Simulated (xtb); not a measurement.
Someone meant to run GFN2-xTB run with xtb on O2Se, triplet, geometry from GFN2-xTB (a higher spin typed on purpose: for a closed-shell molecule this is an excited state), atoms displaced at random by about 0.06 Å a coordinate.

xtb was given this input:
```
$ xtb mol.xyz --gfn 2 --chrg 0 --uhf 2 --opt --cycles 2 --json

# file mol.xyz
3

O     -1.34136540     0.52140544    -0.00900118
Se     0.01894875    -0.25027945    -0.09773324
O      1.35405030     0.65037083     0.13002578
```

It wrote (shortened):

```
                  HL-Gap            0.1990167 Eh            5.4155 eV
             Fermi-level           -0.3886826 Eh          -10.5766 eV

     #   Z          covCN         q      C6AA      α(0)
     1   8 O        0.855    -0.277    19.375     5.901
     2  34 Se       1.710     0.556   217.794    25.719
     3   8 O        0.855    -0.279    19.407     5.906

 Mol. C6AA /au·bohr⁶  :        546.297678
 Mol. C8AA /au·bohr⁸  :      26570.686795
 Mol. α(0) /au        :         37.526734

Wiberg/Mayer (AO) data.
largest (>0.10) Wiberg bond orders for each atom

 ---------------------------------------------------------------------------
     #   Z sym  total        # sym  WBO       # sym  WBO       # sym  WBO
 ---------------------------------------------------------------------------
     1   8 O    2.087 --     2 Se   1.740     3 O    0.347
     2  34 Se   3.464 --     1 O    1.740     3 O    1.724
     3   8 O    2.071 --     2 Se   1.724     1 O    0.347
 ---------------------------------------------------------------------------

Topologies differ in total number of bonds
Writing topology from bond orders to xtbtopo.mol

molecular dipole:
                 x           y           z       tot (Debye)
 q only:        0.036      -0.899      -0.169
   full:        0.035      -0.991      -0.187       2.565
molecular quadrupole (traceless):
                xx          xy          yy          xz          yz          zz
 q only:       -3.409      -0.275       1.278      -0.293      -0.043       2.131
  q+dip:       -4.764      -0.333       1.767      -0.399      -0.106       2.997
   full:       -5.504      -0.386       2.317      -0.448      -0.038       3.187

optimized geometry written to: xtbopt.xyz

           -------------------------------------------------
          | TOTAL ENERGY              -11.151354609338 Eh   |
          | GRADIENT NORM               0.005759651004 Eh/α |
          | HOMO-LUMO GAP               5.415518969014 eV   |
           -------------------------------------------------

normal termination of xtb
```

Find the mistake and give the fix.

--cycles 2 stops the optimiser early. The run doesn't converge: `*** FAILED TO CONVERGE GEOMETRY OPTIMIZATION IN 2 ITERATIONS ***`. Mend: leave the default.
```diff
-$ xtb mol.xyz --gfn 2 --chrg 0 --uhf 2 --opt --cycles 2 --json
+$ xtb mol.xyz --gfn 2 --chrg 0 --uhf 2 --opt --json
```
The mended run converges to -11.15138 Eh.
